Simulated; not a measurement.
Species: the lawrencium ion Lr2+. Configuration: [Rn] 5f14 7s1. Method: scalar-relativistic Kohn-Sham, LDA (Slater exchange, Perdew-Wang correlation), spin-unpolarised, spherical densities, point nucleus; computed with a radial shooting solver on a logarithmic mesh with Libxc functionals.

Normalised radial functions P(r) = r R(r), r in bohr:

```
   r/bohr * 6p (the largest magnitude, 0.952, reaches the edge; | marks zero)
0.0007788                             *
0.0009066                             *
 0.001064                             *
 0.001239                             *
 0.001453                             *
 0.001706                             *
 0.001986                             *
  0.00233                             *
 0.002713                             *
 0.003183                             |*
 0.003706                             |*
 0.004349                             |*
 0.005104                             |*
 0.005942                             |*
 0.006973                             | *
 0.008117                             | *
 0.009526                             |  *
  0.01109                             |  *
  0.01301                             |   *
  0.01527                             |   *
  0.01778                             |    *
  0.02086                             |    *
  0.02429                             |    *
   0.0285                             |    *
  0.03318                             |   *
  0.03894                             |  *
  0.04569                             | *
   0.0532                            *|
  0.06243                          *  |
  0.07267                        *    |
  0.08528                      *      |
  0.09928                      *      |
   0.1165                        *    |
   0.1367                           * |
   0.1592                             |  *
   0.1868                             |      *
   0.2175                             |         *
   0.2552                             |        *
   0.2971                             |   *
   0.3486                          *  |
   0.4091                   *         |
   0.4763               *             |
   0.5589                *            |
   0.6507                       *     |
   0.7635                             |   *
   0.8889                             |             *
    1.043                             |                      *
    1.224                             |                          *
    1.425                             |                          *
    1.672                             |                      *
    1.947                             |                 *
    2.285                             |           *
     2.66                             |       *
    3.121                             |   *
    3.663                             | *
    4.264                             |*
    5.004                             *
    5.825                             *
    6.836                             *
    7.958                             *
    9.339                             *
```

6p: eigenvalue -46.543 eV, 4 radial nodes at r = 0.0510, 0.145, 0.327, 0.721 bohr, <r> = 1.50 bohr, 90 % of the charge inside 2.17 bohr.

Time and hardware: the calculation behind this took 0.26 s of wall time on one thread (processor not recorded).
